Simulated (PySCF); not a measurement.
Substituent chemical shifts

Parent skeleton `[SiH3:1][CH2:2][GeH3:3]`; one hydrogen on atom 1 is replaced by X. Hydrogens on one atom are averaged.

- σ from GIAO-PBE0/pcSseg-1
- geometry: PBE0-D3(BJ)/def2-SVP
- code: PySCF 2.14.0 with density-fitted response routines
- a single conformation, one averaged value for each set of equivalent atoms, no relativistic terms, no solvent

Referencing at the same level of theory: TMS for 29Si (351.99 ppm) and 13C (184.41 ppm) and 1H (31.27 ppm); 73Ge (1330.28 ppm) against GeMe4.

Parent (X = H): Si1 -64.4, C2 -15.4, Ge3 -212.7, H(Si1) 4.02, H(C2) -0.14, H(Ge3) 3.95 ppm. Effects are Δδ = δ(X) − δ(H), positive for deshielding.

Q: Order these by the shift of H(C2), most shielded first.
A. X = CH2OCH3
B. X = BMe2
C. X = SCH3

A: A (+0.00 ppm), B (+0.14 ppm), C (+0.31 ppm).

Q: Order these by the shift of Ge3, most shielded first.
A. X = NHCH3
B. X = COOCH3
C. X = NHCOCH3
D. X = CH2OCH3

A: A (-8.3 ppm), C (-6.3 ppm), B (-0.9 ppm), D (+0.7 ppm).

Time and hardware: 10 timed runs behind this (PBE0/pcSseg-1 NMR shielding; inputs of 11 to 19 atoms) took 13 to 62 s of wall time each (median 36 s), on one thread of various Arm Neoverse processors. The hosts were shared with other jobs, which can slow a run.
